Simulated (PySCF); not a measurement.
Unrelated species, one level of theory. Theory: PySCF 2.14.0, density-fitted response routines, TDDFT PBE0/def2-SVPD, vertical, gas phase, core orbitals frozen in the response. Geometries: GFN2-xTB; one conformer of each isolated species. Triplets are in the Tamm–Dancoff approximation. 'Strongest' means the level of largest summed f among the lowest 6 singlets; it needn't be the same kind of state in each.

Problem. Rank by computed HOMO energy, lowest first.
A. `Oc1cnsc1`
B. `NC(=O)C1=CCCC=C1`
C. `C[C@H]([SiH3])[SiH2]C#C[SiH3]`
D. `C=C[C@]1(C)CCO1`

Solution. C (-7.89 eV), D (-7.30 eV), A (-6.96 eV), B (-6.53 eV).

```
                       SMILES  HOMO (eV)  strongest (eV)  first f ≥ 0.01 (nm)  S1 (eV)  f (S1)    S1 mainly
C[C@H]([SiH3])[SiH2]C#C[SiH3]      -7.89            6.78                  183     5.63   0.000  H→L+1 (48%)
              C=C[C@]1(C)CCO1      -7.30            7.36                  174     6.35   0.004    H→L (97%)
                     Oc1cnsc1      -6.96            5.25                  236     5.25   0.108    H→L (94%)
             NC(=O)C1=CCCC=C1      -6.53            5.73                  279     4.44   0.041    H→L (79%)
```

H and L stand for HOMO and LUMO.

- `C[C@H]([SiH3])[SiH2]C#C[SiH3]`: Löwdin shares by element: HOMO carbon 64% or more, silicon 9% or more (atoms not listed hold the other 27%); LUMO carbon 50% or more, silicon 26% or more (atoms not listed hold the other 24%).
- `C=C[C@]1(C)CCO1`: Löwdin shares by element: HOMO oxygen 54%, carbon 23% or more (atoms not listed hold the other 22%); LUMO carbon 67% or more, hydrogen 12% or more (atoms not listed hold the other 22%).
- `Oc1cnsc1`: Löwdin shares by element: HOMO carbon 33% or more, sulfur 26%, oxygen 20% (atoms not listed hold the other 22%); LUMO carbon 36% or more, nitrogen 25%, sulfur 22% (atoms not listed hold the other 18%).
- `NC(=O)C1=CCCC=C1`: Löwdin shares by element: HOMO carbon 72% or more (atoms not listed hold the other 28%); LUMO carbon 66% or more (atoms not listed hold the other 34%).

Run times: 4 timed runs behind this (TDDFT PBE0/def2-SVPD; inputs of 9 to 19 atoms) took 9.4 s to 3.4 min of wall time each, on one thread of Arm Neoverse V1 or Arm Neoverse V2 (where recorded). Some hosts were shared with other jobs, which can slow a run.
